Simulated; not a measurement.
Isolated molecules relaxed with PBE0-D4/def2-TZVP; ΔE leaves out vibrations. CCSD(T)/CBS is the MP2 limit (def2-TZVPP, def2-QZVPP) plus CCSD(T) − MP2 in def2-TZVPP, frozen cores. Functionals use def2-TZVPP. B3LYP here is the variant with VWN-RPA as its local correlation; programs differ in this. Each species was taken in one conformer, which may not be the lowest.

Consider the substitution at a C–B bond: `CBSCN` + `CC(N)N` → `CNC(C)N` + `BSCN`.

```json
{"level": "r2SCAN-D4", "ΔE (kJ/mol)": "95.0"}
{"level": "r2SCAN", "ΔE (kJ/mol)": "95.4"}
{"level": "B3LYP", "ΔE (kJ/mol)": "89.5"}
{"level": "HF/def2-TZVPP", "ΔE (kJ/mol)": "81.0"}
{"level": "HF/def2-QZVPP", "ΔE (kJ/mol)": "80.8"}
{"level": "MP2/def2-QZVPP", "ΔE (kJ/mol)": "89.9"}
{"level": "HF/CBS(def2)", "ΔE (kJ/mol)": "80.7"}
{"level": "MP2/CBS(def2)", "ΔE (kJ/mol)": "90.8"}
```

(1) What does CCSD(T)/CBS give? (An estimate is asked.)

Largest T1 diagnostic among the species: 0.013.

Results:

(1) The calculation gave: +87.9 kJ/mol. The listed levels differ from it by 7.1, 7.5, 1.6, -6.9, -7.1, 2.0, -7.2, 2.9 kJ/mol.

In def2-TZVPP, CCSD(T) changes the Hartree–Fock value by +5.0 kJ/mol (the triples alone add +0.8 kJ/mol) and MP2 changes it by +7.8 kJ/mol.

CCSD(T)/CBS has its own doubt, a few kJ/mol and more with outer-core shells, so smaller differences from it don't rank the levels.

Wall times of runs on species here (10 to 15 atoms): PBE0-D4/def2-TZVPP single point (4 runs), 2.5 to 3.9 s each; MP2/def2-QZVPP single point (4 runs), 21 to 49 s each; PBE0-D4/def2-TZVP relaxation (4 runs), 26 to 71 s each; CCSD(T)/def2-TZVPP single point (4 runs), 89 s to 10 min each. They ran on 2 to 4 threads of various AMD EPYC, Arm Neoverse and Intel Xeon processors. The hosts were shared, and the program was a development build.
